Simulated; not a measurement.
Consider the hydrogenolysis of the Sn–O bond: `C[O][SnH]([OH])[Br]` + H₂ → `[OH][SnH2][Br]` + CH₃OH.

Computed with an electronic-structure code on PBE0-D4/def2-TZVP structures; ΔE is electronic, products minus reactants. CBS: MP2 limit from def2 TZ/QZ plus the TZ coupled-cluster correction, frozen cores. This one scheme is used for every species. Functionals use def2-TZVPP. B3LYP here is the variant with VWN-RPA as its local correlation; programs differ in this. Elements past krypton have def2 core potentials. For Br, Sn outer-core shells are correlated without core-valence functions, which leaves a few kJ/mol of doubt a bond. Scalar relativity is left out up to krypton. Each species was taken in one conformer, which may not be the lowest.

```
             level  ΔE (kJ/mol)  difference from CCSD(T)/CBS
            PBE-D4          8.3                         -5.6
           PBE0-D4         -0.4                        -14.3
          B3LYP-D4          8.9                         -5.0
            r2SCAN          9.6                         -4.3
              PBE0         -6.9                        -20.8
             B3LYP         -2.8                        -16.7
     HF/def2-TZVPP        -16.4                        -30.3
    MP2/def2-TZVPP         15.0                          1.1
SCS-MP2/def2-QZVPP         14.6                          0.7
      HF/CBS(def2)        -14.5                        -28.4
       CCSD(T)/CBS         13.9                            0
```

Largest T1 diagnostic among the species: 0.012.

The D4 term adds +11.6 kJ/mol with B3LYP and +6.6 kJ/mol with PBE0; it sums over pairs of atoms, weighted by their polarisabilities, and B3LYP, whose exchange is more repulsive, gets the larger term. In def2-TZVPP, CCSD(T) changes the Hartree–Fock value by +23.6 kJ/mol (the triples alone add +6.7 kJ/mol) and MP2 changes it by +31.4 kJ/mol. From PBE to PBE0 (25 % exact exchange), in def2-TZVPP and without D4, ΔE moves by −7.9 kJ/mol.

CCSD(T)/CBS has its own doubt, a few kJ/mol and more with outer-core shells, so smaller differences from it don't rank the levels.

Wall-clock times of runs on species here (2 to 10 atoms): PBE-D4/def2-TZVPP single point (4 runs), 0.1 to 5 s each on 2 threads; B3LYP-D4/def2-TZVPP single point (4 runs), 0.1 to 12 s each on 2 threads; PBE0-D4/def2-TZVP relaxation (4 runs), 0.15 to 50 s each on 2 threads, plus one NVIDIA H100 GPU for one of the runs; CCSD(T)/def2-QZVPP single point (2 runs), 0.15 to 87 s each on 2 threads. The processor was AMD EPYC 7R13 (where recorded). Some hosts and some GPUs were shared, and the program was a development build.
